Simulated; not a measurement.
Species: Rf2+. Configuration: [Xe] 4f14 5d10 5f14 6s1 6p6 7s2 7p1 (not the ground configuration). Calculated with a radial shooting solver on a logarithmic mesh with Libxc functionals: Dirac Kohn-Sham, PBEsol, spin-unpolarised, spherical densities, finite nucleus; open shells fill j = l - 1/2 first; Fermi nuclear charge, rms radius 5.95 fm (estimated from 0.836 A^(1/3) + 0.57 fm).

Spin-orbit splittings of the eigenvalues, e(l+1/2) - e(l-1/2), with zeta = 2 splitting/(2l+1) and mean radii in bohr:

shell,occ.,splitting (eV),zeta (eV),<r> j=l-1/2,<r> j=l+1/2
2p,6,7188,4792,0.03663,0.04864
3p,6,1708,1139,0.1130,0.1344
3d,10,317.4,127.0,0.1151,0.1211
4p,6,471.8,314.6,0.2576,0.2978
4d,10,81.66,32.66,0.2904,0.3016
4f,14,23.20,6.630,0.2827,0.2880
5p,6,126.7,84.47,0.5389,0.6223
5d,10,18.51,7.405,0.6728,0.7003
5f,14,3.068,0.8765,0.9101,0.9356
6p,6,21.83,14.55,1.237,1.480
7p,1,3.066,2.044,3.141,3.653

Cost: the calculation behind this took 0.2 s (wall time) on one thread (processor not recorded).
